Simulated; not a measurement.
A set of 12 reactions (ligand exchange), with CCSD(T)/CBS values in kJ/mol:

| reaction | ΔE |
| --- | --- |
| `FC([SiH3])B[SiH3]` + `C#CS` → `C#CS[SiH3]` + `BC(F)[SiH3]` | -72.7 |
| `F[SiH](F)S[SiH3]` + `CCCO` → `CCCO[SiH3]` + `F[SiH](F)S` | -25.6 |
| `OCBF` + `CC(=O)O` → `CC(=O)OBF` + CH₃OH | -109.8 |
| `[BH2][AlH][CH3]` + `[AlH2][SH]` → `B[S][AlH2]` + `[CH3][AlH2]` | -112.7 |
| `CS[SiH2][SiH3]` + `O=CO` → `O=CO[SiH2][SiH3]` + CH₃SH | -19.6 |
| `P[SiH2][GaH2]` + HI → `[GaH2][I]` + `[SiH3]P` | -125.3 |
| `[NH2][Mg][SH]` + CH₃OH → `C[O][Mg][SH]` + NH₃ | -63.0 |
| `C[CH2][AlH][AlH][SiH3]` + `[SiH3]S` → `[SiH3][AlH][S][SiH3]` + `C[CH2][AlH2]` | -124.2 |
| `[SiH3][SiH2]OBCl` + `CC(=O)O` → `CC(=O)OBCl` + `O[SiH2][SiH3]` | 38.5 |
| `Cl[SiH2][ZnH]` + `CNC` → `C[N](C)[ZnH]` + `[SiH3]Cl` | 5.2 |
| `[OH][AlH2]` + `BN` → `B[NH][AlH2]` + H₂O | 56.7 |
| `C[CH2][Sn][Cl]` + `CNC` → `C[N](C)[Sn][Cl]` + `CC` | -96.9 |

Computed with an electronic-structure code on PBE0-D4/def2-TZVP structures; ΔE is electronic, products minus reactants. CBS: MP2 limit from def2 TZ/QZ plus the TZ coupled-cluster correction, frozen cores. This one scheme is used for every species. DFT in def2-TZVPP. B3LYP here is the variant with VWN-RPA as its local correlation; programs differ in this. Elements past krypton have def2 core potentials. For Ga, I, Mg, Sn outer-core shells are correlated without core-valence functions, which leaves a few kJ/mol of doubt a bond. Scalar relativity is left out up to krypton. One conformer a species, not always the lowest.

Task: Give the mean, mean absolute and largest difference (level minus CCSD(T)/CBS, kJ/mol) for: r2SCAN-D4, PBE0-D4, B3LYP-D4, ωB97X-V, ωB97M-V, PBE, r2SCAN, PBE0, B3LYP, HF/def2-TZVPP, MP2/def2-TZVPP, MP2/def2-QZVPP, SCS-MP2/def2-QZVPP, MP2/CBS(def2). (Estimate.)

Result: the program gave:
```tsv
level	mean	mean absolute	largest
r2SCAN-D4	2.0	3.0	7.1
PBE0-D4	6.9	6.9	14.0
B3LYP-D4	1.0	2.0	6.6
ωB97X-V	2.3	2.6	6.2
ωB97M-V	1.3	3.3	-8.1
PBE	9.1	9.1	18.9
r2SCAN	2.1	3.0	7.8
PBE0	7.3	7.3	15.7
B3LYP	1.9	3.9	11.0
HF/def2-TZVPP	-3.6	11.4	-23.5
MP2/def2-TZVPP	-4.2	5.3	-13.3
MP2/def2-QZVPP	-4.8	5.6	-12.7
SCS-MP2/def2-QZVPP	-4.5	4.9	-10.7
MP2/CBS(def2)	-4.8	6.0	-14.7
```

The largest T1 diagnostic in the set is 0.017, for `C[N](C)[Sn][Cl]` (customary mark 0.02).

CCSD(T)/CBS is a level of theory with its own doubt, and the functionals carry their triple-zeta basis error, so these figures describe this set and don't rank the functionals.

Wall times of runs on species here (2 to 15 atoms): PBE0-D4/def2-TZVPP single point (45 runs), 0.2 to 4.6 s each; r2SCAN-D4/def2-TZVPP single point (45 runs), 0.45 to 7 s each; B97M-V/def2-TZVPP single point (38 runs), 0.55 to 14 s each; PBE0-D4/def2-TZVP relaxation (45 runs), 0.8 s to 2.4 min each; MP2/def2-QZVPP single point (28 runs), 5.5 to 33 s each; PBE0-D4/def2-TZVP vibrational analysis (38 runs), 0.8 s to 2.9 min each. They ran on 2 to 4 threads of various AMD EPYC, Arm Neoverse and Intel Xeon processors (where recorded). Some hosts were shared, so the times are rough. The program was a development build.
